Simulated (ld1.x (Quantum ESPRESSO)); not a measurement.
## holmium ultrasoft: all-electron and pseudo phase curves

| Property | Result |
| --- | --- |
| Element | holmium (Ho) |
| Generator | ld1.x (Quantum ESPRESSO) 7.5 |
| Type | ultrasoft |
| Functional | PBE |
| Relativity | fully relativistic |
| Frozen core | [Kr] |
| Valence charge | 31 |
| Reference configuration | 4d10 4f10.5 5s2 5p6 5d0.5 6s2 6p0 |
| Partial waves | 5s (bound): rcut 1.65, rcutus 1.80 bohr; 6s (bound): rcut 1.65, rcutus 1.80 bohr; 5p (bound): rcut 2.15, rcutus 2.55 bohr; 6p (bound, empty): rcut 2.15, rcutus 2.55 bohr; 4d (bound): rcut 0.80, rcutus 0.85 bohr; 5d (bound): rcut 0.80, rcutus 0.85 bohr; 4f (bound): rcut 1.10, rcutus 1.45 bohr; 4f channel at 2.5 Ry: rcut 1.10, rcutus 1.45 bohr |
| Local potential | all-electron potential smoothed inside 1.90 bohr (lloc = -1) |
| Core correction | a·sin(br)/r model core, default radius (core density twice the valence density) |
| Augmentation charge | PSQ, radius 0.90 bohr |

Open shells are filled in proportion to 2j + 1 (rel_dist='average').

The phase is arctan(r·u′/u) with u = r·R(r), unwrapped; energies in Ry, scanned from -14 to 5 Ry. A pole is an energy at which the radial function vanishes at the test radius. The pseudo phase is shifted by a multiple of π to meet the all-electron one at the reference energy, and phase errors are pseudo minus all-electron; the curves can meet again beyond the range given. Levels narrower than the energy grid can be missing from the lists of poles.

```json
{"channel": "s", "radius (bohr)": "2.76", "reference energy (Ry)": "-0.30", "poles, all-electron": "-3.79, 2.94", "poles, pseudo": "-3.79, 2.56", "unbroken range about the reference energy with phases within 0.05 rad": "below 2.9", "phase error 1 Ry above the reference energy (rad)": "-0.009"}
{"channel": "p1/2", "radius (bohr)": "2.76", "reference energy (Ry)": "-0.11", "poles, all-electron": "-2.15, 4.12", "poles, pseudo": "-2.53, -2.16, 3.27", "unbroken range about the reference energy with phases within 0.05 rad": "-2.4 to 0.6", "phase error 1 Ry above the reference energy (rad)": "-0.150"}
{"channel": "p3/2", "radius (bohr)": "2.76", "reference energy (Ry)": "-0.09", "poles, all-electron": "-1.70, 4.61", "poles, pseudo": "-4.08, -1.71, 3.91", "unbroken range about the reference energy with phases within 0.05 rad": "-3.6 to 0.9", "phase error 1 Ry above the reference energy (rad)": "-0.043"}
{"channel": "d3/2", "radius (bohr)": "2.76", "reference energy (Ry)": "-0.13", "poles, all-electron": "0.78", "poles, pseudo": "0.78", "unbroken range about the reference energy with phases within 0.05 rad": "below 3.2", "phase error 1 Ry above the reference energy (rad)": "+0.000"}
{"channel": "d5/2", "radius (bohr)": "2.76", "reference energy (Ry)": "-0.11", "poles, all-electron": "0.85", "poles, pseudo": "0.85", "unbroken range about the reference energy with phases within 0.05 rad": "below 3.4", "phase error 1 Ry above the reference energy (rad)": "+0.000"}
{"channel": "f5/2", "radius (bohr)": "2.76", "reference energy (Ry)": "-0.49", "poles, all-electron": "-0.46, 3.92", "poles, pseudo": "-0.46, 3.93", "unbroken range about the reference energy with phases within 0.05 rad": "the whole range", "phase error 1 Ry above the reference energy (rad)": "+0.000"}
{"channel": "f7/2", "radius (bohr)": "2.76", "reference energy (Ry)": "-0.42", "poles, all-electron": "-0.38, 3.95", "poles, pseudo": "-0.38, 3.95", "unbroken range about the reference energy with phases within 0.05 rad": "the whole range", "phase error 1 Ry above the reference energy (rad)": "+0.000"}
```

A Bessel basis up to 400 Ry misses an occupied level by 0.14 Ry, so cutoffs and ghosts were not judged. Its overlap operator is not positive definite in a basis up to 400 Ry (lowest eigenvalue p1/2 -0.43, p3/2 -0.26), so the file is unfit for use: the generalised eigenproblem breaks down once the basis is large enough, and its test numbers describe a broken file.

Phases in the f7/2 channel:

```
E (Ry)  all-electron  pseudo
-14.00         1.476   1.476
-13.52         1.475   1.475
-13.04         1.473   1.473
-12.56         1.471   1.471
-12.08         1.470   1.470
-11.60         1.468   1.468
-11.12         1.466   1.466
-10.64         1.463   1.463
-10.16         1.461   1.461
 -9.68         1.458   1.458
 -9.20         1.456   1.456
 -8.72         1.453   1.453
 -8.24         1.450   1.450
 -7.76         1.446   1.446
 -7.28         1.443   1.443
 -6.80         1.439   1.439
 -6.32         1.435   1.435
 -5.84         1.430   1.430
 -5.36         1.424   1.424
 -4.88         1.418   1.418
 -4.40         1.411   1.411
 -3.92         1.403   1.403
 -3.44         1.394   1.394
 -2.96         1.383   1.383
 -2.48         1.370   1.370
 -2.00         1.353   1.353
 -1.52         1.331   1.331
 -1.04         1.296   1.296
 -0.56         1.163   1.163
 -0.08        -1.857  -1.857
  0.40        -1.956  -1.956
  0.88        -2.105  -2.105
  1.36        -2.459  -2.459
  1.84        -3.427  -3.427
  2.32        -4.214  -4.214
  2.80        -4.487  -4.487
  3.28        -4.612  -4.612
  3.76        -4.688  -4.688
  4.24        -4.746  -4.745
  4.72        -4.800  -4.798
```

Cost: the run behind this took 4.9 s of wall time on one thread (processor not recorded).
